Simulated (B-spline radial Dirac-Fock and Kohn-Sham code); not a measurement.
**Fr⁷⁺: non-radiative channels of the 4d5/2 vacancy**

System: francium as Fr⁷⁺, [Xe] 4f14 5d10 6s2.

Input of the calculation (task.json; shells as n, l, electrons):

```json
{"items": [{
  "Z": 87,
  "q": 7,
  "cfg": [[1, 0, 2], [2, 0, 2], [2, 1, 6], [3, 0, 2], [3, 1, 6], [3, 2, 10], [4, 0, 2], [4, 1, 6], [4, 2, 10], [4, 3, 14], [5, 0, 2], [5, 1, 6], [5, 2, 10], [6, 0, 2]],
  "A": 223,
  "rrms": 5.6951,
  "do": ["binding", "quiet", "decay"],
  "holes": ["K", "L1", "L2", "L3", "M1", "M2", "M3", "M4", "M5", "N1", "N2", "N3", "N4", "N5", "N6", "N7"]
}]}
```

Run with: `python xray_run.py task.json out`

Method: one-electron (LDA, Dirac) transition rates at Dirac-Fock energies. Computed with a radial atomic solver. Kinetic energies are configuration averages from the vacuum level; the two-hole energies are estimated from single-hole states.

| transition | kinetic energy (eV) | width (meV) | share (%) |
| --- | --- | --- | --- |
| N5-N6O2 | 13.50 | 53.1 | 1.0 |
| N5-N7O2 | 20.66 | 774 | 15.2 |
| N5-N6O3 | 50.86 | 104 | 2.0 |
| N5-N7O3 | 58.33 | 753 | 14.8 |
| N5-O1O3 | 78.80 | 24.1 | 0.5 |
| N5-O2O3 | 133.9 | 24.3 | 0.5 |
| N5-N6O4 | 138.1 | 45.2 | 0.9 |
| N5-N6O5 | 143.5 | 676 | 13.3 |
| N5-N7O4 | 145.3 | 683 | 13.4 |
| N5-N7O5 | 151.0 | 1260 | 24.8 |
| N5-O1O4 | 163.3 | 20.8 | 0.4 |
| N5-O1O5 | 168.7 | 91.6 | 1.8 |
| N5-N7P1 | 197.9 | 153 | 3.0 |
| N5-O2O5 | 224.9 | 69.5 | 1.4 |
| N5-O3O5 | 262.7 | 94.4 | 1.9 |
| N5-O4O5 | 347.1 | 88.9 | 1.7 |
| N5-O5O5 | 352.5 | 99.9 | 2.0 |

Coster-Kronig rates are the weakest part of this model and often come out 1.5 to 2.5 times too large. The listed channels hold 99 % of the non-radiative rate. Summed by principal shells, of 5.09 eV in all: NNO 85.5 %, NOO 10.9 %, NNP 3.3 %, NOP 0.3 %.
